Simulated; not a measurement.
Coupled-cluster diagnostics for the cluster TiSe2⁺ (the lowest doublet isomer of a short search).

Geometry of the doublet (PBE0-D4/def2-TZVP):

| atom | x (Å) | y (Å) | z (Å) |
| --- | --- | --- | --- |
| Ti1 | -0.745 | -0.727 | 0.025 |
| Se2 | -0.714 | 1.469 | -0.238 |
| Se3 | 1.459 | -0.742 | 0.212 |

Correlated methods freeze 23 core orbitals; core or outer-core shells of Ti, Se are correlated, in sets that lack core-valence functions. In CCSD on the charge 1 doublet the largest single amplitude is 0.52, so its Hartree–Fock determinant may place the open shell otherwise than the density functionals do. The structure comes from a short search, and lower isomers may exist.

Geometry of the charge 1 quartet (PBE0-D4/def2-TZVP):

```xyz
3

Ti    0.532    1.105   -0.838
Se   -0.639   -1.079   -0.512
Se    0.108   -0.025    1.350
```

Estimate the CCSD(T) correlation energy, the shares of MP2 and (T), T1 and the reference's ⟨S²⟩ for: charge 1, doublet, own geometry in def2-SVP; charge 1, quartet, own geometry in def2-SVP; and the rough time on 4 threads of Arm Neoverse V1 on a shared host.


| state | basis | correlation (eV) | MP2 share (%) | (T) share (%) | T1 | ⟨S²⟩ (pure) | wall time | remarks |
| --- | --- | --- | --- | --- | --- | --- | --- | --- |
| charge 1, doublet, own geometry | def2-SVP | -20.310 | 84.3 | 5.7 | 0.089 | 2.40 (0.75) | 22 s | flagged by the program, large T1 (0.089), spin-contaminated (⟨S²⟩ 2.40) |
| charge 1, quartet, own geometry | def2-SVP | -17.981 | 93.7 | 3.2 | 0.017 | 3.77 (3.75) | 11 s | – |
Customary marks for T1 are 0.02 (closed shells), 0.045 (open shells) and about 0.05 (3d metals). T1 exceeds 0.02 in 1 of 2 rows and 0.045 in 1; the higher it lies, the less the single-reference result can be trusted.
